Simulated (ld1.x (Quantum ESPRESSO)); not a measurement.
## plutonium, TM: configuration errors across variants

ld1.x (Quantum ESPRESSO) 7.5 input, shortened:

```
&input
   title='Pu', zed=94., rel=1, dft='PBE', iswitch=3,
   config='[Rn] 5f6 6d1 7s1 7p0'
 /
 &inputp
   pseudotype=2, tm=.true., lloc=1,
   nlcc=.false.
 /
4
6S  1  0   2.00   0.00  2.10  2.10  0.0
6D  3  2   1.00   0.00  3.50  3.50  0.0
5F  4  3   6.00   0.00  1.10  1.10  0.0
6P  2  1   6.00   0.00  1.85  1.85  0.0
 &test
   configts(1)='5f6 6s2 6p6 6d1 7s1 7p0'
 /
```

Occupied shells without a wave of their own: 7s. They enter only through the test configuration that unscreens the potential.

All-electron excitation energies from the reference (eV): (1) 5f6 6s2 6p6 6d0 7s2 7p0 -2.561; (2) 5f6 6s2 6p6 6d0 7s1 7p0 3.766; (3) 5f6 6s2 6p6 6d0 7s0 7p0 15.487; (4) 5f6 6s2 6p5 6d0 7s2 7p0 24.319; (5) 5f7 6s2 6p6 6d0 7s0 7p0 5.852.

For the base: The 7s level has no wave, so the channel is fitted at the deeper level alone: the likely source of the large errors.

Tests that are not counted but printed errors over 1 eV. “base”: 5f6 6s2 6p6 6d0 7s0 7p1 (solver errors, printed error -2.4 eV); 5f6 6s2 6p6 6d0 7s1 7p1 (solver errors, printed error -1.7 eV). “all radii scaled by about 1.18 (s 2.48, p 2.18, d 4.12, f 1.30 bohr)”: 5f6 6s2 6p6 6d0 7s0 7p1 (solver errors, printed error -3.3 eV); 5f6 6s2 6p6 6d0 7s1 7p1 (solver errors, printed error -1.7 eV). “all radii scaled by about 1.27 (s 2.68, p 2.36, d 4.46, f 1.40 bohr)”: 5f6 6s2 6p6 6d0 7s0 7p1 (solver errors, printed error -4.0 eV); 5f6 6s2 6p6 6d0 7s1 7p1 (solver errors, printed error -1.7 eV).

3 further variants failed, have other tests or too few solved ones, and are left out.

The file “all radii scaled by about 1.18 (s 2.48, p 2.18, d 4.12, f 1.30 bohr)” misses its own reference levels by 0.7 eV. The file “all radii scaled by about 1.27 (s 2.68, p 2.36, d 4.46, f 1.40 bohr)” misses its own reference levels by 1.2 eV.

Errors AE − PS in meV (a dash: test not solved or not reliable):

```csv
change,(1),(2),(3),(4),(5),bound ghosts
base,+223,-12,-417,+300,-292,none
"all radii scaled by about 1.18 (s 2.48, p 2.18, d 4.12, f 1.30 bohr)",+765,-23,-1366,+1173,-826,none
"all radii scaled by about 1.27 (s 2.68, p 2.36, d 4.46, f 1.40 bohr)",+1171,-21,-2028,+1801,-1240,none
```

Task: Give the same row for: all radii scaled by about 1.06 (s 2.24, p 1.96, d 3.72, f 1.16 bohr).

Result: +389, -16, -712, +574, -453; bound ghosts: none. Not counted: 5f6 6s2 6p6 6d0 7s0 7p1 (solver errors, printed error -2.7 eV); 5f6 6s2 6p6 6d0 7s1 7p1 (solver errors, printed error -1.7 eV).

Timing: 4 timed runs behind this took 2.5 to 2.6 s of wall time each, on one thread (processor not recorded).
